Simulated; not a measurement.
Calculated with an electronic-structure code (gas phase, PBE0-D4/def2-TZVP geometries, no zero-point term in ΔE). CCSD(T)/CBS is the MP2 limit (def2-TZVPP, def2-QZVPP) plus CCSD(T) − MP2 in def2-TZVPP, frozen cores. This one scheme is used for every species. Double bonds are as drawn, so ΔE can hold a change between cis and trans. Functionals use def2-TZVPP. Each species was taken in one conformer, which may not be the lowest.

`C=N/C(F)=C/[SiH3]` + NH₃ → `N/C(F)=C/[SiH3]` + `C=N`  (substitution at a C–N bond)

```tsv
level	ΔE (kJ/mol)
PBE-D4	11.6
ωB97M-V	3.7
r2SCAN	9.8
MP2/def2-TZVPP	10.9
```

Task: What does CCSD(T)/CBS give? (An estimate is asked.)

Result: Computed: +12.7 kJ/mol. The listed levels differ from it by -1.1, -9.0, -2.9, -1.8 kJ/mol.

Largest T1 diagnostic among the species: 0.014.

In def2-TZVPP, CCSD(T) changes the Hartree–Fock value by +12.9 kJ/mol (the triples alone add +3.8 kJ/mol) and MP2 changes it by +12.5 kJ/mol. From PBE to PBE0 (25 % exact exchange), in def2-TZVPP and without D4, ΔE moves by −4.1 kJ/mol.

CCSD(T)/CBS has its own doubt, a few kJ/mol and more with outer-core shells, so smaller differences from it don't rank the levels.

Wall times of runs on species here (4 to 12 atoms): PBE0-D4/def2-TZVPP single point (4 runs), 0.46 to 3.6 s each; CCSD(T)/def2-TZVPP single point (4 runs), 1.6 s to 5.1 min each. They ran on 2 to 4 threads of AMD EPYC 7R13 or Arm Neoverse V1 (where recorded). Some hosts were shared with other jobs. The program was a development build.
